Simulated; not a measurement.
Cost and result up the ladder for C₁₀H₂₈Si₁₁, a nanocrystal cut from wurtzite SiC (hydrogen-capped) (49 atoms). Charge 0, multiplicity 1. Geometry: PBE-D4/def2-SVP.

```xyz
49

Si   -2.998   -1.165   -2.004
C    -1.974    0.437   -1.885
Si   -2.476    1.281    1.652
C    -1.491    2.910    1.681
Si   -2.362   -1.746    0.986
C    -2.264   -2.429   -0.783
C    -1.342   -0.142    1.093
Si   -0.580    0.259   -0.616
Si    0.327    2.602    1.245
C     0.445    1.870   -0.501
Si   -0.460   -2.798   -1.249
C     0.554   -1.191   -1.136
Si    1.339   -0.830   -2.832
Si    2.243    1.541   -1.008
C     2.286    0.820   -2.760
Si    0.068   -0.311    2.370
C     1.075    1.319    2.431
C     1.201   -1.731    1.837
Si    1.963   -1.359    0.143
Si    2.896    1.027    1.980
C     2.944    0.286    0.234
H    -4.439   -0.900   -1.652
H    -2.946   -1.724   -3.403
H    -2.629    1.285   -1.595
H    -1.538    0.683   -2.876
H    -3.656    1.393    0.718
H    -3.014    0.966    3.025
H    -1.922    3.632    0.956
H    -1.560    3.380    2.685
H    -3.802   -1.465    1.346
H    -1.855   -2.774    1.968
H    -2.850   -3.373   -0.837
H     1.106    3.893    1.323
H     0.008    2.602   -1.218
H    -0.397   -3.349   -2.653
H     0.105   -3.858   -0.333
H     0.266   -0.778   -3.892
H     2.274   -1.958   -3.187
H     3.043    2.821   -0.954
H     1.837    1.552   -3.465
H     3.340    0.670   -3.077
H    -0.531   -0.574    3.730
H     1.028    1.729    3.464
H     0.627   -2.680    1.795
H     2.007   -1.871    2.589
H     2.891   -2.466   -0.291
H     3.658    2.329    2.016
H     3.555    0.103    2.976
H     4.005    0.082   -0.035
```

The program on 2 threads of AMD EPYC 7R13 on a shared host and a share (18 GiB) of an NVIDIA H100 80GB HBM3. Times are rough, and most runs start from the orbitals of an earlier one. PBE0-D4/def2-TZVP serves as the yardstick here, not as an exact answer. Differences are given only for rows in sets of like size (and for xTB, whose basis is part of the method), since another set adds its own error. Binding counts from free atoms at the same level (Si triplet, C triplet, H doublet; other spins of the atoms weren't run), without zero-point energy or a counterpoise term.

Correlated methods freeze 65 core orbitals. The rows differ in basis, and correlated rows in double-zeta sets carry the largest basis error. Single mean-field runs in def2-SVP, def2-TZVP are fitted with def2-universal-jkfit.

Correlated methods converge slowly with the basis, most of all in double-zeta sets.

```
                            level  functions  binding energy per atom (eV)  difference from PBE0-D4/def2-TZVP (eV)
                PBE0-D4/def2-TZVP        885                          4.08                                    0.00
                 PBE0-D4/def2-SVP        478                          4.09                                       –
                     MP2/def2-SVP        478                          3.88                                       –
                  PBE-D4/def2-SVP        478                          4.11                                       –
r2SCAN-D4/def2-TZVP (with forces)        885                          4.07                                   -0.01
                 B97M-V/def2-TZVP        885                          4.07                                   -0.01
               BHLYP-D4/def2-TZVP        885                          3.99                                   -0.09
                 PBE-D4/def2-TZVP        885                          4.10                                    0.02
       HF/def2-TZVP (with forces)        885                          3.04                                   -1.04
```

Problem. Estimate how long each takes.

Solution. PBE0-D4/def2-TZVP 7 s; PBE-D4/def2-SVP 8 s; HF/def2-TZVP (with forces) 8 s; PBE0-D4/def2-SVP 8 s; BHLYP-D4/def2-TZVP 8.1 s; PBE-D4/def2-TZVP 9.5 s; MP2/def2-SVP 11 s; r2SCAN-D4/def2-TZVP (with forces) 12 s; B97M-V/def2-TZVP 17 s. On shared hardware such times vary by a factor of up to 3.
